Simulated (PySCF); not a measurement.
Geometry (Å), atoms numbered from 1 in this order:
```xyz
15

C    -1.635    1.089   -0.358
C    -1.068   -0.052   -0.802
C    -0.696   -1.231   -0.006
Al    1.265   -1.084    0.471
N     1.239    0.878    1.063
H    -1.828    1.928   -1.030
H    -2.001    1.181    0.672
H    -0.772   -0.080   -1.861
H    -1.277   -1.307    0.929
H    -0.822   -2.167   -0.574
H     2.271   -1.024   -0.779
H     1.725   -1.846    1.807
H     2.068    1.404    0.786
H     0.422    1.292    0.582
H     1.114    1.002    2.068
```

Geometry: PBE0-D3(BJ)/def2-SVP; GIAO absolute shieldings from PySCF 2.14.0 with density-fitted response routines, gas phase, non-relativistic, averaged over equivalent atoms.

At KT3/pcSseg-1 (142 basis functions, 17 s wall time on 1 thread of an Arm Neoverse V1, shared host):
```json
{"atoms": "C2", "σ (ppm)": "37.1"}
{"atoms": "C1", "σ (ppm)": "88.5"}
{"atoms": "C3", "σ (ppm)": "158.2"}
{"atoms": "Al4", "σ (ppm)": "450.7"}
{"atoms": "N5", "σ (ppm)": "239.3"}
{"atoms": "H8", "σ (ppm)": "25.08"}
{"atoms": "H6", "σ (ppm)": "26.81"}
{"atoms": "H7", "σ (ppm)": "27.06"}
{"atoms": "H11/H12", "σ (ppm)": "27.67"}
{"atoms": "H13/H14/H15", "σ (ppm)": "29.10"}
{"atoms": "H9/H10", "σ (ppm)": "29.77"}
```

Q: What do these become at BHandHLYP/pcSseg-1?

A: 
```tsv
atoms	σ at BHandHLYP/pcSseg-1	change
C2	19.4	-17.7
C1	78.7	-9.8
C3	161.9	+3.7
Al4	444.4	-6.3
N5	242.7	+3.4
H8	24.91	-0.17
H6	26.81	+0.00
H7	27.02	-0.04
H11/H12	27.83	+0.16
H13/H14/H15	28.96	-0.14
H9/H10	30.10	+0.33
```

The largest change is at C2 (alkene CH). Cost: 142 basis functions, 21 s wall time on 1 thread of an Arm Neoverse N1, shared host. The order of the carbon signals is the same at both levels.
